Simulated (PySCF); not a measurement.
CH8GaP, neutral, multiplicity 1. Atoms are numbered in the order given.

```xyz
11

Ga    -0.4789    -0.6328     0.0000
H     -1.2921    -0.5680     1.3494
H     -1.2921    -0.5680    -1.3494
C      1.3098    -1.4915     0.0000
H      1.1755    -2.5867     0.0000
H      1.9000    -1.2377    -0.8950
H      1.9000    -1.2377     0.8950
P      0.2233     1.8190     0.0000
H      1.0105     2.3242     1.0691
H      1.0105     2.3242    -1.0691
H     -0.7729     2.8306     0.0000
```

Geometry optimised at r2SCAN-D4/def2-SVP. The structure was generated by enumeration; whether it is a known compound was not checked.

Method: TDDFT-PBE/def2-SVPD (PySCF).

Vertical excitations. Gas-phase values at a fixed geometry. State labels are in the subgroup Cs.

```csv
state,symmetry,energy (eV),λ (nm),f,main pairs
S1,A',5.39,230,0.020,HOMO→LUMO 85 %
S2,A",5.41,229,0.000,"HOMO→LUMO+1 82 %, HOMO−1→LUMO 18 %"
S3,A",5.47,227,0.002,"HOMO−1→LUMO 76 %, HOMO→LUMO+1 17 %"
S4,A',5.48,226,0.007,HOMO→LUMO+2 93 %
S5,A",5.61,221,0.001,HOMO−1→LUMO+2 93 %
S6,A',5.73,216,0.055,HOMO−1→LUMO+1 88 %
S7,A',6.14,202,0.005,HOMO→LUMO+3 98 %
S8,A",6.24,199,0.035,HOMO−1→LUMO+3 99 %
S9,A',6.81,182,0.018,"HOMO−2→LUMO 49 %, HOMO−2→LUMO+2 36 %, HOMO→LUMO+4 10 %"
S10,A',6.84,181,0.193,"HOMO−2→LUMO+2 51 %, HOMO−2→LUMO 31 %"
T1,A',5.20,239,0,HOMO→LUMO 97 %
T2,A",5.30,234,0,"HOMO−1→LUMO 52 %, HOMO→LUMO+1 40 %"
T3,A',5.35,232,0,HOMO→LUMO+2 87 %
T4,A",5.39,230,0,"HOMO→LUMO+1 60 %, HOMO−1→LUMO 36 %"
```
Triplets are in the Tamm–Dancoff approximation, which puts them higher than full response would, so one can lie above its singlet here.
